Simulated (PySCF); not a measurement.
C5H10SSi.
SMILES with atom numbers: `[CH3:1][C:2](=[S:3])[C@@H:4]1[CH2:5][CH2:6][SiH2:7]1`

NICS = −σ at a ghost point: NICS(0) at the centroid of the ring atoms, NICS(1) 1 Å to either side along the normal of their mean plane, zz for the tensor component along that normal. Level: GIAO PBE0/pcSseg-1 (PySCF, non-relativistic, gas phase) on the GFN2-xTB geometry, one conformer.

Ring bond lengths (Å), with Mayer bond orders in brackets: C4–C5 1.537 (0.98), C5–C6 1.544 (1.00), C6–Si7 1.903 (0.96), Si7–C4 1.959 (0.79).

What do the NICS probes read (ppm)?

```json
{"ring": "C4–C5–C6–Si7", "type": "4-membered ring with Si; formal bonds all single", "NICS(0)": "-0.2", "NICS(1), two faces": "-0.4 / -0.6", "NICS(1)zz, two faces": "5.5 / 4.5", "rms pucker (Å)": "0.06", "centre to ring atoms, mean (Å)": "1.22"}
```

What can be read from them?

- C4–C5–C6–Si7: mean NICS(1)zz 5.0 ppm, deshielded. C4, C5, C6, Si7 have four or more neighbours; no verdict on aromaticity is drawn.

At the first NICS(1) probe listed for ring C4–C5–C6–Si7, 1 Å off the ring, what do the in-plane components average?

The isotropic value is a third of the trace: (3 × -0.4 − (5.5))/2 = -3.4 ppm.

List the ring angles and the Hirshfeld charges of the ring atoms.

- C4–C5–C6–Si7: C4 89.9° (-0.108 e), C5 101.1° (-0.074 e), C6 91.7° (-0.158 e), Si7 76.0° (+0.368 e); sum 358.7° against 360° for a flat convex ring.

How shielded are the nuclei of the rings and their hydrogens (means over atoms taken as equivalent)?

| atoms | environment | σ isotropic (ppm) |
| --- | --- | --- |
| C4 | sp3 carbon bound to silicon | 128.3 |
| C5 | four-membered-ring carbon | 158.8 |
| C6 | sp3 carbon bound to silicon | 183.1 |
| Si7 | SiH2 silicon | 353.3 |
| H on C4 | methine hydrogen | 27.47 |
| H on C5 | methylene hydrogen | 29.36 |
| H on C5 | methylene hydrogen | 27.57 |
| H on C6 | methylene hydrogen | 30.31 |
| H on C6 | methylene hydrogen | 30.17 |
| H on Si7 | Si–H hydrogen | 26.49 |
| H on Si7 | Si–H hydrogen | 27.30 |

The run took 60 s of wall time on one thread of an Arm Neoverse N1, shared host, and the process peaked at 0.83 GiB of memory. This is the whole shielding run at PBE0/pcSseg-1, SCF included.

Conformer computed: `[CH3:1][C:2](=[S:3])[C@@H:4]1[CH2:5][CH2:6][SiH2:7]1`: C1–C2–C4–C5 -162°.
